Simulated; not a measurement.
Neutral thorium, 90 electrons, occupied as [Rn] 6d1 7s2 7d1 (not the ground configuration). Method: Dirac Kohn-Sham, PBEsol, spin-unpolarised, spherical densities, point nucleus; open shells fill j = l - 1/2 first; computed with a radial shooting solver on a logarithmic mesh with Libxc functionals.

Unscreened Slater integrals over Kohn-Sham orbitals (cm^-1). Large and small components are both included. Empty in this configuration: 6d5/2.

\begin{tabular}{lr}
integral & value \\ \hline
F0(7d3/2,7d3/2) & 17899 \\
F2(7d3/2,7d3/2) & 9826.6 \\
F0(7d3/2,6d3/2) & 22837 \\
F2(7d3/2,6d3/2) & 3371.4 \\
G0(7d3/2,6d3/2) & 620.46 \\
G2(7d3/2,6d3/2) & 776.98 \\
F0(7d3/2,7s1/2) & 22477 \\
G2(7d3/2,7s1/2) & 914.88 \\
F0(7d3/2,6p3/2) & 23198 \\
F2(7d3/2,6p3/2) & 2242.6 \\
G1(7d3/2,6p3/2) & 1169.2 \\
G3(7d3/2,6p3/2) & 790.32 \\
F0(7d3/2,6d5/2) & 22791 \\
F2(7d3/2,6d5/2) & 3542.1 \\
G2(7d3/2,6d5/2) & 785.52 \\
G4(7d3/2,6d5/2) & 641.75 \\
F0(6d3/2,6d3/2) & 70624 \\
F2(6d3/2,6d3/2) & 37355 \\
F0(6d3/2,7s1/2) & 58815 \\
G2(6d3/2,7s1/2) & 21030 \\
F0(6d3/2,6p3/2) & 81679 \\
F2(6d3/2,6p3/2) & 39545 \\
G1(6d3/2,6p3/2) & 44563 \\
G3(6d3/2,6p3/2) & 27876 \\
F0(6d3/2,6d5/2) & 69142 \\
F2(6d3/2,6d5/2) & 36506 \\
G2(6d3/2,6d5/2) & 36435 \\
G4(6d3/2,6d5/2) & 24256 \\
F0(7s1/2,7s1/2) & 52745 \\
F0(7s1/2,6p3/2) & 63708 \\
G1(7s1/2,6p3/2) & 7586.2 \\
F0(7s1/2,6d5/2) & 58083 \\
G2(7s1/2,6d5/2) & 22364 \\
F0(6p3/2,6p3/2) & 102360 \\
F2(6p3/2,6p3/2) & 56008 \\
F0(6p3/2,6d5/2) & 79245 \\
F2(6p3/2,6d5/2) & 37348 \\
G1(6p3/2,6d5/2) & 40400 \\
G3(6p3/2,6d5/2) & 25342 \\
F0(6d5/2,6d5/2) & 67765 \\
F2(6d5/2,6d5/2) & 35816 \\
F4(6d5/2,6d5/2) & 23828 \\
\end{tabular}

Run time: the calculation behind this needed 0.26 s of wall time on one thread (processor not recorded).
